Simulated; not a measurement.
Results of a calculation; reference values are marked as such.
Co5+, 22 electrons, occupied as [Ar] 3d3 4s1 (not the ground configuration). Code: a radial shooting solver on a logarithmic mesh with Libxc functionals. Model: scalar-relativistic Kohn-Sham, PBEsol, spin-polarised, spherical densities, finite nucleus; open shells are filled with parallel spins first; Fermi nuclear charge, rms radius 3.7875 fm.

X-ray form factor f0, the Fourier transform of the density (f0(0) = 22):

sin(theta)/lambda (1/angstrom),f0 (electrons)
0.05,21.784
0.1,21.168
0.15,20.240
0.2,19.110
0.25,17.878
0.3,16.624
0.4,14.228
0.5,12.127
0.6,10.396
0.8,8.045
1,6.761
1.25,5.784
1.5,4.964
2,3.459

Time and hardware: the calculation behind this needed 0.11 s on one thread (processor not recorded).
